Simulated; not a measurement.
The cluster BC4, relaxed as a quartet with UKS r2SCAN-D4/def2-SVP, starting from the r2SCAN-D4/def2-SVP geometry of the neutral doublet. Force threshold 0.02 eV/Å.

The charge 0 quartet is spin-contaminated (final ⟨S²⟩ up to 3.91, 3.75 for a pure state). At r2SCAN-D4/def2-SVP a doublet of charge 0 lies 1.71 eV below the quartet, each at its own geometry. The structure comes from a short search, and lower isomers may exist.

Start:

```xyz
5

B    -2.1209    1.5412    0.3962
C     2.0823   -1.5128   -0.3889
C    -1.0173    0.7391    0.1900
C     1.0487   -0.7620   -0.1959
C     0.0073   -0.0054   -0.0014
```

(1) Estimate the energy that the relaxation releases and the steps that it takes.

(2) Does the start keep its bonding and symmetry?

(3) Predict the relaxed structure.

## Answers

(1) 9.4 kJ/mol, in 4 steps; 31 s on 4 threads of Intel Xeon Platinum 8259CL on a shared host. No frequencies were taken in this run, so the end may be a saddle point.

(2) By distances, no bond broke or formed. The bond that changes most is C2–C4, from 1.29 to 1.25 Å (atoms count from 1). Point group C∞v at the start, C∞v at the end, both within 0.05 Å.

(3) 
Cartesian coordinates in Å:
```
B -2.1344 1.5509 0.3987
C 2.0671 -1.5019 -0.3861
C -1.0092 0.7332 0.1885
C 1.0701 -0.7776 -0.1999
C 0.0063 -0.0047 -0.0012
```
Bond lengths: 3 × C–C 1.25 to 1.33 Å; 1 × B–C 1.41 Å.
